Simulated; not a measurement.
Species: Fr+. Configuration: [Rn] (the NIST ground configuration). Method: Dirac Kohn-Sham, SOGGA, spin-unpolarised, spherical densities, point nucleus; computed with a radial shooting solver on a logarithmic mesh with Libxc functionals.

Spin-orbit splittings of the eigenvalues, e(l+1/2) - e(l-1/2), with zeta = 2 splitting/(2l+1) and mean radii in bohr:

| shell | occ. | splitting (eV) | zeta (eV) | <r> j=l-1/2 | <r> j=l+1/2 |
|---|---|---|---|---|---|
| 2p | 6 | 2909 | 1939 | 0.05011 | 0.05967 |
| 3p | 6 | 660.0 | 440.0 | 0.1506 | 0.1679 |
| 3d | 10 | 137.5 | 55.00 | 0.1453 | 0.1505 |
| 4p | 6 | 167.1 | 111.4 | 0.3496 | 0.3851 |
| 4d | 10 | 31.07 | 12.43 | 0.3851 | 0.3961 |
| 4f | 14 | ? | ? | 0.3945 | 0.4002 |
| 5p | 6 | 35.86 | 23.91 | 0.7892 | 0.8720 |
| 5d | 10 | 4.971 | 1.988 | 1.017 | 1.050 |
| 6p | 6 | 4.637 | 3.091 | 2.042 | 2.319 |

Estimate the 4f splitting.

Answer. 7.618 eV (zeta = 2.177 eV).

The run behind this needed 0.21 s of wall time on one thread of Arm Neoverse V2. The host was shared with other jobs.
